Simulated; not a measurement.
BiI$_{2}$ (SMILES [I][Bi+][I]), charge +1, singlet, at a GFN2-xTB geometry (such geometries of metal compounds can be far from the true shape) (core potentials on Bi, I).

The input:
Input:
```yaml
crystal:
  periodic: [false, false, false]
  atoms:
    - {symbol: Bi, position_ang: [0.86767310, 0.43113642, 0.27718616]}
    - {symbol: I, position_ang: [-1.00884033, 1.16616633, -1.52475723]}
    - {symbol: I, position_ang: [-0.34996849, -1.84134224, 1.09067324]}
basis:
  gaussian:
    orbitals: def2-SVPD
hamiltonian:
  xc: pbe
total_charge: 1
accuracy: high
```

What does this run give for the number of basis functions, total energy?


```json
{
  "number_of_basis_functions": "102",
  "total_energy": "-809.8507 Eh"
}
```
